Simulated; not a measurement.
Mn2+, configuration [Ar] 3d5 (the NIST ground configuration).

All-electron calculation, scalar-relativistic Kohn-Sham, r2SCAN, spin-unpolarised, spherical densities, finite nucleus; meta-GGA in the generalised Kohn-Sham scheme; Fermi nuclear charge, rms radius 3.7057 fm. Program: a radial shooting solver on a logarithmic mesh with Libxc functionals.

Energy parts (eV):
total: -31499.777
kinetic: 31848.917
electron-nucleus: -74786.937
Hartree: 12845.996
exchange-correlation: -1407.753

Orbitals (lengths in bohr, moments of r in powers of bohr):
orbital  occ.  eigenvalue (eV)     <r^2>
1s          2        -6470.953  0.004991
2s          2        -770.2930   0.09182
2p          6        -653.7944   0.07498
3s          2        -106.6304    0.8375
3p          6         -74.0789    0.9629
3d          5         -24.1283     1.686

The highest occupied level is 3d at -24.128 eV. The density falls to 0.001 e/bohr^3 at r = 3.08 bohr.

Cost: the calculation behind this took 0.06 s of wall time on one thread (processor not recorded).
